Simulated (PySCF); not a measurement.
Mapped SMILES: `[CH3:1][S:2][GeH2:3][CH:4]1[CH2:5][CH2:6]1`; H(Xn) means a hydrogen on atom n. Ha(C5), Ha(C6) are cis to Ge3 on the ring; Hb(C5), Hb(C6) are trans to Ge3 on the ring.

Geometry: PBE0-D3(BJ)/def2-SVP; GIAO shifts from PySCF 2.14.0 with density-fitted response routines, gas phase, non-relativistic, averaged over equivalent atoms.

At HF/pcSseg-1 (183 basis functions, 26 s wall time on 1 thread of an Arm Neoverse N1, shared host):
```json
{"atoms": "C1", "δ (ppm)": "12.4"}
{"atoms": "C5/C6", "δ (ppm)": "-1.1"}
{"atoms": "C4", "δ (ppm)": "-10.9"}
{"atoms": "S2", "δ (ppm)": "-243.2"}
{"atoms": "Ge3", "δ (ppm)": "-37.3"}
{"atoms": "H(Ge3)", "δ (ppm)": "3.99"}
{"atoms": "H(C1)", "δ (ppm)": "1.94"}
{"atoms": "Hb(C5)/Hb(C6)", "δ (ppm)": "0.64"}
{"atoms": "Ha(C5)/Ha(C6)", "δ (ppm)": "0.07"}
{"atoms": "H(C4)", "δ (ppm)": "-0.51"}
```

Scale: ¹³C (190.85 ppm) and ¹H (31.69 ppm) against TMS; CS2 for ³³S (513.52 ppm); ⁷³Ge (1497.88 ppm) vs GeMe4 (reference shieldings calculated alike).

Q: What do these become at PBE0/pcSseg-1?

A: 
```tsv
atoms	δ at PBE0/pcSseg-1	change
C1	15.2	+2.8
C5/C6	2.7	+3.8
C4	-2.0	+8.9
S2	-179.6	+63.6
Ge3	-33.5	+3.8
H(Ge3)	4.44	+0.45
H(C1)	2.04	+0.10
Hb(C5)/Hb(C6)	0.68	+0.04
Ha(C5)/Ha(C6)	0.19	+0.12
H(C4)	-0.09	+0.42
```

δ = σ(ref) − σ, references computed at the same level: ¹³C (σ = 184.41 ppm) and ¹H (σ = 31.27 ppm) against TMS; CS2 for ³³S (σ = 495.66 ppm); ⁷³Ge (σ = 1330.28 ppm) against GeMe4.

The largest change is at S2 (sulfur bonded to C, Ge). Cost: 183 basis functions, 63 s wall time on 1 thread of an Arm Neoverse N1, shared host. The order of the carbon signals is the same at both levels.

Relativistic effects, spin–orbit coupling among them, are left out; they matter for Ge and for the light atoms bonded to it.
